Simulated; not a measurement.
The gradient vanishes at this geometry of ZrH4.

```xyz
5

Zr     0.0000     0.0000     0.0000
H      1.9110     0.0000     0.0000
H      0.0000     1.9110     0.0000
H     -1.9110     0.0000     0.0000
H      0.0000    -1.9110     0.0000
```
Charge 0, spin multiplicity 1.

Task: Is this stationary point a minimum or a saddle point for MP2/def2-TZVP with def2 ECPs, restricted, no frozen orbitals? Give the evidence from the Hessian.

Result: Saddle of order 4, 1189i, 861i, 733i, 733i cm⁻¹. Vibrational wavenumbers (cm⁻¹): 1189i, 861i, 733i, 733i, 708, 1539 (the lowest ones). The lowest imaginary mode moves mainly H2, H3, H4, H5. Stepping along it and relaxing lowers the energy by 63.7 kcal/mol: the bonds are kept, in a shape that is tetrahedral (that point against this one: H–Zr 1.84 against 1.91 Å; sorted bond angles differing by up to 71°), and the point group is then Td (minimum).
